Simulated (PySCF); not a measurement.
Geometry:
```tsv
atom	x (Å)	y (Å)	z (Å)
S1	0.943	0.589	-1.399
Si2	-0.310	-0.232	0.085
Br3	-1.419	1.315	1.194
Br4	-1.722	-1.531	-0.985
Br5	0.832	-1.409	1.559
H6	1.698	1.246	-0.499
```

Geometry: PBE0-D3(BJ)/def2-TZVP; GIAO absolute shieldings from PySCF 2.14.0 with density-fitted response routines, gas phase, non-relativistic, averaged over equivalent atoms.

At KT3/pcSseg-2 (289 basis functions, 96 s wall time on 1 thread of an Arm Neoverse N1, shared host):
| atoms | σ (ppm) |
| --- | --- |
| S1 | 543.9 |
| Si2 | 315.2 |
| Br3/Br4/Br5 | 2094.6 |
| H6 | 29.43 |

Question: Predict the values at B97-2/pcSseg-2 on the same geometry.

Answer: 
```tsv
atoms	σ at B97-2/pcSseg-2	change
S1	551.5	+7.6
Si2	297.2	-18.0
Br3/Br4/Br5	2146.1	+51.5
H6	29.47	+0.04
```

The largest change is at Br3/Br4/Br5 (bromine bonded to Si). Cost: 289 basis functions, 98 s wall time on 1 thread of an Arm Neoverse N1, shared host.

Relativistic effects, spin–orbit coupling among them, are left out; they matter for Br and for the light atoms bonded to it.
